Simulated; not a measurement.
MoMe6 (C6H18Mo). Charge 0, multiplicity 3. Geometry r2SCAN-D4/def2-SVP, that of the neutral singlet; atoms count from 1.

Cartesian coordinates in Å:
```
Mo -0.076 0.191 -0.095
C -0.480 -1.941 -0.351
H 0.017 -2.632 0.341
H -0.139 -2.156 -1.380
H -1.571 -2.101 -0.306
C -1.612 0.128 -1.547
H -1.470 -0.527 -2.419
H -1.628 1.182 -1.890
H -2.584 -0.097 -1.079
C 1.870 -0.782 0.110
H 1.889 -1.769 0.587
H 2.455 -0.074 0.725
H 2.340 -0.848 -0.886
C 1.239 1.430 -1.193
H 1.477 0.968 -2.166
H 2.171 1.758 -0.711
H 0.599 2.316 -1.378
C -0.066 -0.637 1.928
H 0.348 0.117 2.618
H 0.456 -1.591 2.076
H -1.137 -0.774 2.162
C -0.920 1.722 1.095
H -1.741 1.458 1.777
H -1.307 2.413 0.319
H -0.132 2.246 1.662
```

In the def2 sets Mo takes a core potential; there is no spin–orbit coupling. At PBE0-D4/def2-TZVP a singlet of charge 0 lies 2.54 eV below the triplet at the same geometry.

Q: Estimate the Mulliken populations from the PBE0/def2-TZVP orbitals of the program.

A: 
| atom | charge (e) | spin (α − β) | d electrons |
| --- | --- | --- | --- |
| Mo1 | 0.82 | 1.01 | 4.29 |
| C2 | -0.54 | 0.12 | – |
| H3 | 0.13 | 0.03 | – |
| H4 | 0.15 | -0.01 | – |
| H5 | 0.14 | 0.00 | – |
| C6 | -0.62 | 0.18 | – |
| H7 | 0.15 | 0.00 | – |
| H8 | 0.15 | 0.01 | – |
| H9 | 0.16 | 0.00 | – |
| C10 | -0.54 | 0.12 | – |
| H11 | 0.13 | 0.03 | – |
| H12 | 0.15 | 0.00 | – |
| H13 | 0.14 | 0.00 | – |
| C14 | -0.62 | 0.18 | – |
| H15 | 0.16 | 0.00 | – |
| H16 | 0.15 | 0.00 | – |
| H17 | 0.15 | 0.01 | – |
| C18 | -0.54 | 0.13 | – |
| H19 | 0.14 | 0.00 | – |
| H20 | 0.13 | 0.03 | – |
| H21 | 0.16 | -0.01 | – |
| C22 | -0.62 | 0.18 | – |
| H23 | 0.15 | 0.00 | – |
| H24 | 0.15 | 0.01 | – |
| H25 | 0.16 | 0.00 | – |
Mulliken values depend strongly on the basis.

Q: Where does the spin sit?

A: Summed by element: Mo 1.01, C 0.92, H 0.08, of 2 unpaired in all. Largest on single atoms: Mo1 1.01, C14 0.18, C6 0.18.

Q: And the Mayer bond orders between heavy atoms (over 0.3)?

A: Mo1–C2 0.86 (2.19 Å); Mo1–C6 0.84 (2.11 Å); Mo1–C10 0.86 (2.18 Å); Mo1–C14 0.84 (2.11 Å); Mo1–C18 0.85 (2.19 Å); Mo1–C22 0.84 (2.11 Å).
